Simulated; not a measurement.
All-electron atom: Rn80+ in [He] 2s2 2p2. Calculated with a radial shooting solver on a logarithmic mesh with Libxc functionals: Dirac Kohn-Sham, relativistic LDA (MacDonald-Vosko exchange, VWN5 correlation), spin-unpolarised, spherical densities, finite nucleus; open shells fill j = l - 1/2 first; Fermi nuclear charge, rms radius 5.6915 fm.

Normalised radial functions P(r) = r R(r) (large component), r in bohr:

r           2s1/2
0.000647   0.7221
0.000891   0.9055
0.001227   1.1240
0.00169    1.3759
0.002327   1.6519
0.003179   1.9220
0.004378   2.1562
0.006029   2.2726
0.008303   2.1604
0.01143    1.6833
0.01562    0.7538
0.02151   -0.6807
0.02963   -2.3632
0.0408    -3.7366
0.05618   -4.1203
0.07676   -3.2881
0.1057    -1.7728
0.1456    -0.5779
0.2005    -0.0962
0.2761    -0.0064
0.3771    -0.0001

2s1/2: eigenvalue -26460 eV, 1 radial node at r = 0.0187 bohr, <r> = 0.0609 bohr, 90 % of the charge inside 0.0955 bohr.

Timing: the calculation behind this needed 0.04 s of wall time on one thread (processor not recorded).
